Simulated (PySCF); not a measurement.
## O-capped tin trimers [(RSn)3O(OH)3(HCO2)3]+: computed trends

4 gas-phase species were relaxed and their properties computed with ωB97X-D3(BJ)/def2-SVP // PBE0-D3(BJ)/def2-SVP (PySCF). The level after // gave the geometry. Delta-SCF ions had no search for a lower state. Excitations are Tamm–Dancoff values on a coarser integration grid. The basis has no diffuse functions, so Rydberg states are missing or too high.

Orbital energies are measured against the vacuum level. The electron affinity is E(N) − E(N + 1) at the parent's geometry. Excitations are measured from the ground state at its geometry. In the def2 sets, heavy atoms carry core potentials.

A: [(CH3Sn)3O(OH)3(HCO2)3]+ (34 atoms, charge 1, multiplicity 1)
B: [(i-C3H7Sn)3O(OH)3(HCO2)3]+ (52 atoms, charge 1, multiplicity 1)
C: [(CF3Sn)3O(OH)3(HCO2)3]+ (34 atoms, charge 1, multiplicity 1)
D: [(CF3CH2Sn)3O(OH)3(HCO2)3]+ (43 atoms, charge 1, multiplicity 1)

```
species  HOMO (eV)  LUMO (eV)  HOMO–LUMO gap (eV)  vertical electron affinity (Delta-SCF) (eV)  S1 excitation (TDA) (eV)  T1 excitation (TDA) (eV)
-------  ---------  ---------  ------------------  -------------------------------------------  ------------------------  ------------------------
A           -13.93      -2.03               11.90                                         2.29                      6.85                      6.26
B           -13.00      -2.06               10.94                                         2.39                      6.76                      5.63
C           -14.59      -3.14               11.45                                         3.38                      6.87                      5.85
D           -14.41      -2.43               11.99                                         2.73                      6.87                      6.30
```

The HOMO runs from -14.59 eV (C) to -13.00 eV (B), a spread of 1.59 eV. The LUMO runs from -3.14 eV (C) to -2.03 eV (A), a spread of 1.11 eV. The HOMO–LUMO gap runs from 10.94 eV (B) to 11.99 eV (D), a spread of 1.05 eV. The vertical electron affinity (Delta-SCF) runs from 2.29 eV (A) to 3.38 eV (C), a spread of 1.09 eV. The S1 excitation (TDA) runs from 6.76 eV (B) to 6.87 eV (C), a spread of 0.11 eV.

PBE-D3(BJ)/def2-SVP // PBE0-D3(BJ)/def2-SVP (PySCF) minus the first level at the same geometries, species by species (eV):

```tsv
species	HOMO–LUMO gap	vertical electron affinity (Delta-SCF)	S1 excitation (TDA)
A	-6.96	0.89	-1.67
B	-6.50	0.82	-2.13
C	-6.88	0.67	-2.06
D	-7.04	0.84	-1.67
```

The mean shift of the HOMO–LUMO gap is -6.85 eV. The mean shift of the vertical electron affinity (Delta-SCF) is 0.81 eV. The mean shift of the S1 excitation (TDA) is -1.88 eV.

Limits: lone species in the gas phase, one start for each with no search for lower structures at the DFT level, no frequency check at the DFT level, no zero-point, thermal or spin–orbit terms unless named.

Codes: PySCF.
